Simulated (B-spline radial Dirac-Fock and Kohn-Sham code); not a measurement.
Photoemission from Pa⁵⁺ at Ag Lα (2984.4 eV), detector at θ = 60°, φ = 180°

System: the Pa⁵⁺ ion, 1s2 2s2 2p6 3s2 3p6 3d10 4s2 4p6 4d10 4f14 5s2 5p6 5d10 6s2 6p6. Method: Dirac-Hartree-Slater photoionisation with a Latter tail; cross sections with all multipoles, angular parameters from the dipole term and its interference with E2. Computed with a radial B-spline solver. Thresholds are orbital energies of the model. For linearly polarised light dσ/dΩ = σ/(4π) [1 + β P₂(cos θ) + (δ + γ cos²θ) sin θ cos φ], with θ from the polarisation vector and φ the angle between the beam and the projection of the electron momentum on the plane normal to the polarisation. The dipole factor is 1 + βP₂ and the non-dipole term is the rest of the bracket. Open shells are filled statistically over j.

Input file task.json (cfg lists n, l and occupation; rrms is the nuclear radius in fm):

```json
{"items": [{
  "Z": 91,
  "q": 5,
  "cfg": [[1, 0, 2], [2, 0, 2], [2, 1, 6], [3, 0, 2], [3, 1, 6], [3, 2, 10], [4, 0, 2], [4, 1, 6], [4, 2, 10], [4, 3, 14], [5, 0, 2], [5, 1, 6], [5, 2, 10], [6, 0, 2], [6, 1, 6]],
  "A": 231,
  "rrms": 5.6995,
  "do": "xps",
  "hv": [60, 71.0, 76.7, 80, 107.0, 150, 168.0, 204.0, 269.0, 385.0, 508.0, 1080.0, 1220.0, 1710.0, 1750.0, 2670.0, 2810.0, 2984.4, 3300.0, 3680.0, 4080.0, 5414.7, 7310.0, 7650.0, 8047.8, 9251.7, 10400.0, 10700.0, 12000]
}]}
```

Run with: `python xray2_run.py task.json out`

```
subshell  threshold (eV)  σ (kb)     β      γ       δ  dipole factor  non-dipole term  dσ/dΩ (kb/sr)
      4s          1422.6    11.3  1.73   0.76  -0.001          0.784           -0.163          0.559
   4p1/2          1270.7    13.6  1.53   0.45   0.001          0.808           -0.099          0.770
   4p3/2          1050.5    37.3  1.50   0.16   0.000          0.813           -0.035           2.31
   4d3/2           803.7    46.6  1.26  -0.06   0.020          0.843           -0.005           3.11
   4d5/2           762.8    65.3  1.33  -0.03   0.019          0.833           -0.009           4.28
   4f5/2           437.3    32.9  1.08   0.44   0.124          0.866           -0.203           1.74
   4f7/2           426.6    41.1  1.06   0.47   0.124          0.868           -0.209           2.15
      5s           364.5    3.39  1.77   0.49  -0.002          0.779           -0.105          0.182
   5p1/2           305.0    3.77  1.68   0.22  -0.010          0.790           -0.038          0.226
   5p3/2           252.5    9.32  1.62   0.05  -0.003          0.798           -0.007          0.586
   5d3/2           163.9    8.84  1.38  -0.01   0.023          0.828           -0.018          0.569
   5d5/2           155.9    12.2  1.41   0.03   0.020          0.824           -0.024          0.780
      6s           102.6   0.800  1.78   0.44  -0.003          0.778           -0.094         0.0435
   6p1/2           83.76   0.801  1.70   0.18  -0.011          0.788           -0.029         0.0484
   6p3/2           73.04    1.91  1.64   0.03  -0.003          0.795           -0.004          0.121
```
